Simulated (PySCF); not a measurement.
**Bonding in SnH2Me(OiPr)**

SnH2Me(OiPr), C4H12OSn.
Structure used (PBE0-D3(BJ)/def2-SVP), in Å, numbered top down from 1:
```
atom  x, y, z in Å
Sn1    0.4366    1.6884    0.5879
H2     0.3594    1.6161    2.3042
H3     2.0691    1.6959    0.0426
C4    -0.7610    3.2598   -0.2242
H5    -1.8014    3.1288    0.1038
H6    -0.7226    3.2163   -1.3211
H7    -0.3957    4.2393    0.1150
O8    -0.4022    0.0439   -0.1717
C9     0.2951   -1.1702   -0.2918
C10   -0.5025   -2.0595   -1.2300
C11    0.5131   -1.8276    1.0644
H12    1.2943   -1.0002   -0.7518
H13   -1.4965   -2.2598   -0.8003
H14    0.0064   -3.0199   -1.4049
H15   -0.6460   -1.5547   -2.1963
H16    1.1140   -1.1842    1.7283
H17   -0.4565   -2.0061    1.5557
H18    1.0401   -2.7895    0.9679
```

Bond orders from the PBE0/pcSseg-1 (def2-TZVP on Sn) density (PySCF). Geometry: PBE0-D3(BJ)/def2-SVP, one conformer, isolated molecule. Atoms past krypton carry effective core potentials; spin–orbit coupling is left out.

(1) Give the Mayer order of every bond, beside its length.

(2) Sum the orders of all bonds at each heavy atom with more than one neighbour.

## Answers

(1) 
```tsv
bond	length (Å)	Mayer order
Sn1–H2	1.720	0.903
Sn1–H3	1.721	0.903
Sn1–C4	2.136	1.042
Sn1–O8	1.996	0.854
C4–H5	1.099	0.933
C4–H6	1.098	0.934
C4–H7	1.099	0.934
O8–C9	1.405	0.910
C9–C10	1.519	1.040
C9–C11	1.523	1.026
C9–H12	1.113	0.926
C10–H13	1.101	0.962
C10–H14	1.101	0.956
C10–H15	1.100	0.967
C11–H16	1.103	0.953
C11–H17	1.102	0.957
C11–H18	1.101	0.960
```

(2) Sn1 3.702, C4 3.843, O8 1.764, C9 3.902, C10 3.925, C11 3.896. Orders between atoms that aren't bonded are not in these sums.

For a closed shell the Mayer order of atoms A and B is Σ (PS)μν (PS)νμ over the basis functions μ on A and ν on B, with P the density and S the overlap matrix.

The run behind these numbers computed NMR shieldings as well. Time: 96 s wall (grids of density and orbitals included); peak memory 1.1 GiB. Hardware: an AMD EPYC with one thread (shared host).
